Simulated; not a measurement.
Problem. All-electron atom: the actinium ion Ac3.1+ in [Xe] 4f14 5d10 6s1.9 6p6 (fractional occupations, a model configuration). Method: scalar-relativistic Kohn-Sham, PBE, spin-unpolarised, spherical densities, finite nucleus; Fermi nuclear charge, rms radius 5.6697 fm; computed with a radial shooting solver on a logarithmic mesh with Libxc functionals. Some entries of the table are withheld. Estimate them.

orbital,occ.,eigenvalue (eV),<r^2> (bohr^2),<1/r> (bohr^-1)
1s,2,-107013.2,0.0002873,115.7
2s,2,-19777.23,0.004311,(1)
2p,6,-16622.29,0.003791,23.16
3s,2,-4949.842,0.02761,(2)
3p,6,-4065.744,0.02926,8.909
3d,10,-3256.792,0.02431,8.297
4s,2,-1247.540,0.1287,4.380
4p,6,(3),0.1492,3.884
4d,10,(4),0.1639,3.507
4f,14,-324.3452,(5),3.154
5s,2,-285.9014,0.5700,1.942
5p,6,-198.5641,0.7260,1.680
5d,10,-103.4777,(6),1.373
6s,1.9,-63.3954,2.803,0.8250
6p,6,-42.4292,4.100,0.6705

Solution. 
(1) 2s <1/r> (bohr^-1): 27.25
(2) 3s <1/r> (bohr^-1): 10.07
(3) 4p eigenvalue (eV): -958.1985
(4) 4d eigenvalue (eV): -652.8466
(5) 4f <r^2> (bohr^2): 0.1687
(6) 5d <r^2> (bohr^2): 1.047

Cost: the calculation behind this needed 0.2 s of wall time on one thread (processor not recorded).
